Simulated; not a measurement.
He I, 2 electrons, occupied as 1s1 2s1 (not the ground configuration). All-electron calculation, non-relativistic Kohn-Sham, PBE, spin-polarised, spherical densities, point nucleus; open shells are filled with parallel spins first. Program: a radial shooting solver on a logarithmic mesh with Libxc functionals.

Normalised radial functions P(r) = r R(r), r in bohr:

```
   r/bohr * 1s up, o 2s up, + 2p up (the largest magnitude, 1.02, reaches the edge; | marks zero, & curves that meet)
  0.02517                             +o  *
  0.03439                             +o   *
  0.04661                             +o    *
  0.06367                             + o     *
  0.08629                             + o        *
   0.1179                             +  o          *
   0.1598                             +   o            *
   0.2183                             +   o                *
   0.2982                             |+   o                  *
   0.4041                             |+   o                     *
   0.5521                             | +  o                     *
   0.7482                             |  &                     *
    1.022                             |o   +              *
    1.385                          o  |      +     *
    1.893                     o       |      * +
    2.586                 o           |  *       +
    3.504               o             |*          +
    4.787                 o           *          +
    6.488                      o      *       +
    8.864                          o  *   +
    12.01                            o* +
    16.41                             &
```

1s up: eigenvalue -34.394 eV, 0 radial nodes, <r> = 0.767 bohr, 90 % of the charge inside 1.37 bohr. 2s up: eigenvalue -2.882 eV, 1 radial node at r = 1.08 bohr, <r> = 4.27 bohr, 90 % of the charge inside 6.60 bohr. 2p up (empty): eigenvalue -1.693 eV, 0 radial nodes, <r> = 4.55 bohr, 90 % of the charge inside 7.41 bohr.

Cost: the calculation behind this took 0.1 s of wall time on one thread (processor not recorded).
